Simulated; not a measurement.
`OC(O)=[N][ZnH]` + H₂ → `O/C=[N]/[ZnH]` + H₂O at 700 K and 1 bar (hydrogenolysis of a C–O bond).

Isolated molecules relaxed with PBE0-D4/def2-TZVP; ΔE leaves out vibrations. CCSD(T)/CBS adds triple-zeta CCSD(T) − MP2 to the extrapolated MP2 energy (def2 sets, frozen cores). This one scheme is used for every species. Scalar relativity is left out up to krypton. One conformer a species, not always the lowest.

```tsv
species	CCSD(T)/CBS energy (Eh)	H − E (kJ/mol)	S (J/(mol·K))
`OC(O)=[N][ZnH]`	-2023.27993	190.9	429.8
H₂	-1.17544	46.8	155.3
`O/C=[N]/[ZnH]`	-1948.09320	165.9	389.2
H₂O	-76.37941	80.5	218.4
```

H − E and S are ideal-gas, rigid-rotor, harmonic terms from PBE0-D4/def2-TZVP, for one conformer and one mirror image of each species. For small species the MP2-based limit differs from directly extrapolated CCSD(T) by up to some mEh (0.8 for H₂); such offsets cancel only in part. 1 Eh = 2625.50 kJ/mol, R = 8.31446 J/(mol·K).

Task: By hand: ΔE, ΔH, ΔS and ΔG.

Result: ΔE = (-1948.09320) + (-76.37941) − (-2023.27993) − (-1.17544) = -0.01724 Eh = -45.3 kJ/mol. Δ(H − E) = 165.9 + 80.5 − 190.9 − 46.8 = 8.7, so ΔH = -36.6 kJ/mol. ΔS = 389.2 + 218.4 − 429.8 − 155.3 = 22.5 J/(mol·K). ΔG = -36.6 − 700 × (22.5)/1000 = -52.4 kJ/mol.

Task: By hand: the equilibrium constant, and the temperature at which ΔG would vanish if ΔH and ΔS stayed fixed.

Result: log₁₀ K = −ΔG/(RT ln 10) = 3.9. ΔH and −TΔS have one sign here, so there is no such temperature.

TΔS isn't small against ΔH here. A doubt of 5 kJ/mol in ΔE shifts log₁₀ K by 0.4 here. Other conformers and mirror images would add mixing entropy, several J/(mol·K) or more a flexible species. These are equilibria of isolated gas molecules and say nothing of rates. Largest T1 diagnostic: 0.017 (customary marks: 0.02 for closed shells, 0.045 for open ones).

Wall times of runs on species here (2 to 8 atoms): PBE0-D4/def2-TZVP relaxation (4 runs), 0.15 to 27 s each; PBE0-D4/def2-TZVP vibrational analysis (4 runs), 0.15 to 69 s each. They ran on 2 to 4 threads of AMD EPYC 9R45 or Intel Xeon 6975P-C (where recorded). Some hosts were shared with other jobs. The program was a development build.
